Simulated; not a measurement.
Reactions of `C[S][MgH]`.

Computed with an electronic-structure code on PBE0-D4/def2-TZVP structures; ΔE is electronic, products minus reactants. CBS: MP2 limit from def2 TZ/QZ plus the TZ coupled-cluster correction, frozen cores. This one scheme is used for every species. Elements past krypton have def2 core potentials. For Br, Ge, I, Mg outer-core shells are correlated without core-valence functions, which leaves a few kJ/mol of doubt a bond. Scalar relativity is left out up to krypton. One conformer a species, not always the lowest.

Question: Order these by ΔE at CCSD(T)/CBS, lowest first. (An estimate is asked.)
A. `C[S][MgH]` + HBr → `[MgH][Br]` + CH₃SH
B. `C[S][MgH]` + `F[CH2][GeH2][Cl]` → `C[S][Mg][Cl]` + `F[CH2][GeH3]`
C. `C[S][MgH]` + `FC(I)O[SiH3]` → `C[S][Mg][O][SiH3]` + `FCI`
D. `C[S][MgH]` + `O=CO[SiH3]` → `[MgH][O][SiH3]` + `CSC=O`
E. `C[S][MgH]` + `[NH2][Al]([OH])[OH]` → `C[NH][Al]([OH])[OH]` + `[MgH][SH]`
F. `C[S][MgH]` + `NCS` → `CNCS` + `[MgH][SH]`

Answer: C (-2.17 eV), B (-1.36 eV), A (-1.02 eV), D (-0.47 eV), F (-0.06 eV), E (+0.13 eV).

Largest T1 diagnostic: 0.016, for `CSC=O`.

Wall-clock times of runs on species here: PBE0-D4/def2-TZVP vibrational analysis (16 runs), 3.5 s to 2.8 min each. They ran on 2 to 4 threads of various AMD EPYC, Arm Neoverse and Intel Xeon processors (where recorded), plus one NVIDIA H100 GPU for one of the runs. Some shared hosts and GPUs; development build.
